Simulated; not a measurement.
C2H5N, SMILES `C[C]N` (charge 0, multiplicity 3).

Z-matrix (Å, degrees):
```
C
N 1 1.3740
H 2 1.0140 1 116.37
H 2 1.0140 3 110.44 1 -135.55
C 1 1.4799 2 126.50 3 113.52
H 5 1.0901 1 110.80 2 179.86
H 5 1.0997 6 107.94 1 122.35
H 5 1.0997 6 107.93 7 115.29
```
Charge 0, spin multiplicity 3.

Problem. Give the CASSCF energy and the corrected energy for frozen-core fic-MRCISD+Q@CASSCF(2e,2o)/cc-pVTZ // B3LYP-D3(BJ)/def2-TZVP.

Solution. 
```yaml
CASSCF energy: -133.0430 Ha
corrected_energy: -133.5872 Ha
weight_of_the_reference: 0.881
```
